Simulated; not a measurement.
Values are calculated unless marked as measured or tabulated.
Ts I, configuration [Rn] 5f14 6d10 7s2 7p5 (a chosen configuration; the ground configuration is not known). Code: a radial shooting solver on a logarithmic mesh with Libxc functionals. Model: Dirac Kohn-Sham, LDA (Slater exchange, Perdew-Wang correlation), spin-unpolarised, spherical densities, finite nucleus; open shells fill j = l - 1/2 first; Fermi nuclear charge, rms radius 6.13 fm (estimated from 0.836 A^(1/3) + 0.57 fm).

Unscreened Slater integrals over Kohn-Sham orbitals (cm^-1). Large and small components are both included.

| integral | value |
|---|---|
| F0(7p3/2,7p3/2) | 62622 |
| F2(7p3/2,7p3/2) | 33498 |
| F0(7p3/2,7p1/2) | 71913 |
| G2(7p3/2,7p1/2) | 29732 |
| F0(7p3/2,7s1/2) | 74759 |
| G1(7p3/2,7s1/2) | 28817 |
| F0(7p3/2,6d5/2) | 78048 |
| F2(7p3/2,6d5/2) | 24368 |
| G1(7p3/2,6d5/2) | 8777.3 |
| G3(7p3/2,6d5/2) | 7414.8 |
| F0(7p1/2,7p1/2) | 89362 |
| F0(7p1/2,7s1/2) | 95918 |
| G1(7p1/2,7s1/2) | 64650 |
| F0(7p1/2,6d5/2) | 104690 |
| G3(7p1/2,6d5/2) | 24212 |
| F0(7s1/2,7s1/2) | 104520 |
| F0(7s1/2,6d5/2) | 117230 |
| G2(7s1/2,6d5/2) | 40999 |
| F0(6d5/2,6d5/2) | 141550 |
| F2(6d5/2,6d5/2) | 76109 |
| F4(6d5/2,6d5/2) | 51633 |

The calculation behind this took 0.28 s of wall time on one thread (processor not recorded).
